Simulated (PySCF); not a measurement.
Several species in one continuum solvent.

All values: PBE0/pcSseg-1 (PySCF, non-relativistic), each on one gas-phase PBE0-D3(BJ)/def2-SVP geometry that isn't relaxed in the solvent. The solvent is an IEF-PCM continuum (van der Waals radii × 1.2). The model holds no explicit solvent molecules, cavitation or dispersion.

**Question.** Order them by E(solvent) − E(gas) in chloroform (ε = 4.711), most negative first (kJ/mol).
A. `[SiH3:1][O:2][c:3]1[cH:4][cH:5][cH:6][cH:7][cH:8]1` with Si1–O2–C3–C4 178°
B. `[CH3:1]/[N:2]=[CH:3]/[SiH:4]1[O:5][SiH2:6][O:7][SiH2:8][O:9]1` with N2–C3–Si4–O5 120°
C. `[CH3:1][CH2:2][Si@H:3]([PH2:4])[CH2:5][Cl:6]` with C1–C2–Si3–P4 64°, C2–Si3–P4–H 168° and 74°, C2–Si3–C5–Cl6 -53°

**Answer.** B (-13.3), C (-11.2), A (-10.1).

```
                      SMILES  charge  ΔE (kJ/mol)  polarisation term (kJ/mol)  HOMO shift (eV)  dipole gas (D)  dipole solvent (D)  atoms
C/N=C/[SiH]1O[SiH2]O[SiH2]O1       0        -13.3                       -14.5             0.00            1.53                1.88     18
              CC[Si@H](P)CCl       0        -11.2                       -12.4            +0.11            1.17                1.50     16
             [SiH3]Oc1ccccc1       0        -10.1                       -10.9            -0.06            0.82                1.03     16
```

The polarisation term is half the interaction of the solute with the induced surface charges.

Cost: 6 timed runs behind this (PBE0/pcSseg-1 NMR shielding; inputs of 16 to 18 atoms) took 23 to 86 s of wall time each (median 50 s), on one thread of Arm Neoverse N1 (where recorded). Some hosts were shared with other jobs.
